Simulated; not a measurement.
Ionisation ladder of palladium, from Pd XXIII to Pd XLIV. Each ion is in the ground configuration listed by NIST, and IE = E(next ion) - E(this ion). Calculated with a radial shooting solver on a logarithmic mesh with Libxc functionals: Dirac Kohn-Sham, PBE, spin-unpolarised, spherical densities, finite nucleus; open shells fill j = l - 1/2 first; Fermi nuclear charge, rms radius 4.5318 fm.

| species | configuration | E (hartree) | IE, Delta-SCF (eV) | -e(HOMO) (eV) | HOMO | <r> HOMO (bohr) | IE, NIST (eV) | kind | error (eV) |
|---|---|---|---|---|---|---|---|---|---|
| Pd XXIII | [Ar] 3d6 | -4785.37762 | 1070.7 | 1036.7 | 3d5/2 | 0.327 | 1065 | theory | +5.7 |
| Pd XXIV | [Ar] 3d5 | -4746.03195 | 1139.5 | 1104.8 | 3d5/2 | 0.322 | 1145 | theory | -5.5 |
| Pd XXV | [Ar] 3d4 | -4704.15614 | 1217.3 | 1181.7 | 3d3/2 | 0.315 | 1218 | theory | -0.7 |
| Pd XXVI | [Ar] 3d3 | -4659.41945 | 1289.7 | 1253.3 | 3d3/2 | 0.310 | 1290 | theory | -0.3 |
| Pd XXVII | [Ar] 3d2 | -4612.02421 | 1363.5 | 1326.3 | 3d3/2 | 0.306 | 1366 | theory | -2.5 |
| Pd XXVIII | [Ar] 3d1 | -4561.91691 | 1438.7 | 1400.9 | 3d3/2 | 0.302 | 1438 | theory | +0.7 |
| Pd XXIX | [Ar] | -4509.04543 | 1647.7 | 1613.8 | 3p3/2 | 0.337 | 1644 | semi-emp. | +3.7 |
| Pd XXX | [Ne] 3s2 3p5 | -4448.49314 | 1715.9 | 1681.7 | 3p3/2 | 0.334 | 1706 | semi-emp. | +9.7 |
| Pd XXXI | [Ne] 3s2 3p4 | -4385.43552 | 1784.7 | 1750.2 | 3p3/2 | 0.332 | 1781 | semi-emp. | +3.4 |
| Pd XXXII | [Ne] 3s2 3p3 | -4319.85016 | 1854.0 | 1819.2 | 3p3/2 | 0.329 | 1869 | semi-emp. | -15.0 |
| Pd XXXIII | [Ne] 3s2 3p2 | -4251.71794 | 1964.3 | 1928.6 | 3p1/2 | 0.319 | 1962 | semi-emp. | +2.3 |
| Pd XXXIV | [Ne] 3s2 3p1 | -4179.53098 | 2035.9 | 2000.1 | 3p1/2 | 0.316 | 2016 | semi-emp. | +19.9 |
| Pd XXXV | [Ne] 3s2 | -4104.71305 | 2184.5 | 2150.8 | 3s1/2 | 0.329 | 2181 | semi-emp. | +3.5 |
| Pd XXXVI | [Ne] 3s1 | -4024.43314 | 2252.1 | 2218.2 | 3s1/2 | 0.327 | 2248.9 | semi-emp. | +3.2 |
| Pd XXXVII | [Ne] | -3941.66942 | 5286.6 | 5189.6 | 2p3/2 | 0.119 | 5284 | semi-emp. | +2.6 |
| Pd XXXVIII | [He] 2s2 2p5 | -3747.39175 | 5482.1 | 5383.9 | 2p3/2 | 0.118 | 5475 | semi-emp. | +7.1 |
| Pd XXXIX | [He] 2s2 2p4 | -3545.92991 | 5679.6 | 5580.5 | 2p3/2 | 0.117 | 5683 | semi-emp. | -3.4 |
| Pd XL | [He] 2s2 2p3 | -3337.20827 | 5878.9 | 5779.0 | 2p3/2 | 0.116 | 5880 | semi-emp. | -1.1 |
| Pd XLI | [He] 2s2 2p2 | -3121.16157 | 6265.4 | 6160.8 | 2p1/2 | 0.110 | 6242 | semi-emp. | +23.4 |
| Pd XLII | [He] 2s2 2p1 | -2890.91163 | 6475.2 | 6370.2 | 2p1/2 | 0.109 | 6469 | semi-emp. | +6.2 |
| Pd XLIII | [He] 2s2 | -2652.95398 | 6776.6 | 6691.2 | 2s1/2 | 0.129 | 6759 | semi-emp. | +17.6 |
| Pd XLIV | [He] 2s1 | -2403.92022 | 6942.7 | 6861.0 | 2s1/2 | 0.129 | 6943.1 | theory | -0.4 |

Reference values: NIST Atomic Spectra Database (exp. = measured, semi-emp. = semi-empirical, theory = theoretical value adopted there). Errors are taken from the NIST values before rounding. The ionisation energy per charge of the ion left behind rises most, in proportion, at Pd XXXVII ([Ne]), from 62.559 to 142.88 eV. Against the entries that are not theoretical the mean signed error is +0.2 % and the largest +1.0 %. Spin polarisation and multiplet splitting are left out, so open shells lie too high by an amount that depends on their filling.

Beside tabulated values, note that spin-unpolarised runs miss the spin-polarisation part of the exchange energy of open shells.

Cost: 23 timed runs behind this took 0.02 to 0.07 s of wall time each (median 0.05 s), on one thread (processor not recorded).
